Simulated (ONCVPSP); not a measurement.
How hard is this Am ONCV potential?

```json
{
 "Element": "Am (Z = 95)",
 "Generator": "ONCVPSP 4.0.1",
 "Type": "optimised norm-conserving Vanderbilt (ONCV)",
 "Functional": "PBE",
 "Relativity": "scalar-relativistic",
 "Frozen core": "[Xe] 4f14 5d10",
 "Valence charge": "17",
 "Reference configuration": "5f7 6s2 6p6 7s1.5 7p0.5",
 "Partial waves": "6s+7s: rc 2.10 bohr, ncon 3, nbas 6, qcut 6.9 1/bohr, 2 projectors; 6p+7p: rc 2.70 bohr, ncon 4, nbas 7, qcut 5.7 1/bohr, 2 projectors; d scattering state at 0.05 Ha: rc 2.35 bohr, ncon 3, nbas 6, qcut 3.4 1/bohr, 2 projectors, debl 2.8 Ha; 5f: rc 1.65 bohr, ncon 5, nbas 10, qcut 10.9 1/bohr, 2 projectors, debl 2.9 Ha",
 "Local potential": "polynomial inside 1.05 bohr (lpopt 4, dvloc0 0 Ha)",
 "Core correction": "Teter function, fcfact 3.75, rcfact 1.7"
}
```

Task: For each optimised wave give the share of its norm inside rc, the residual kinetic energy above qcut (Ha) and the cutoffs (Ha) for errors of 10, 1, 0.1 and 0.01 mHa per electron.

Result:

| wave | norm inside rc | residual KE | 10 mHa | 1 mHa | 0.1 mHa | 0.01 mHa |
| --- | --- | --- | --- | --- | --- | --- |
| 6s | 0.933 | 2.0e-07 | 11.5 | 14.8 | 17.4 | 19.5 |
| 7s | 0.053 | 3.2e-08 | 8.9 | 13.0 | 16.2 | 18.8 |
| 6p | 0.931 | 5.3e-08 | 4.0 | 5.5 | 10.1 | 12.3 |
| 7p | 0.029 | 2.7e-08 | 2.5 | 4.0 | 8.1 | 11.5 |
| d projector 1 | 0.055 | 5.8e-05 | 2.5 | 4.1 | 5.4 | 8.4 |
| d projector 2 | 0.169 | 3.1e-02 | 6.5 | 9.2 | 23.5 | 35.9 |
| 5f | 0.752 | 3.5e-06 | 39.5 | 46.7 | 52.2 | 57.2 |
| f projector 2 | 0.110 | 1.3e-05 | 39.7 | 48.0 | 54.2 | 60.5 |

The occupied waves need 47 Ha and 52 Ha for 1 and 0.1 mHa. Note: ghosts flagged at negative energy: s at -155.7 eV; GHOST(+) flagged for p at 2.92 eV, d at 122.4 eV. A true bound ghost makes a file unfit for plane-wave use.

The ONCVPSP run behind this took 5.6 s (wall time) on one thread (processor not recorded).
